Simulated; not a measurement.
Results at the PBE0-D4/def2-TZVP geometry: ideal-gas entropy at 298 K and 1 bar (rigid rotor, harmonic PBE0-D4/def2-TZVP) 294 J/(mol·K); LUMO energy (PBE0/def2-TZVPP) -1.01 eV; LUMO energy (PBE/def2-TZVPP) -2.14 eV.

Task: Which molecule gave them?
A. `CC(=O)Cl`
B. `O=C(F)C(=O)F`
C. `[OH][Au-][P+](F)(F)F`
D. `C=C(O)Cl`

Result: A. The others give `[OH][Au-][P+](F)(F)F`: 385, -1.34, -2.09; `C=C(O)Cl`: 287, 0.36, -0.63; `O=C(F)C(=O)F`: 311, -3.25, -4.24.

Wall times of runs on species here: PBE0-D4/def2-TZVP vibrational analysis (4 runs), 36 s to 1.9 min each. They ran on 2 to 4 threads of various AMD EPYC, Arm Neoverse and Intel Xeon processors, plus one NVIDIA H100 GPU for one of the runs. Shared hosts and GPUs; development build.
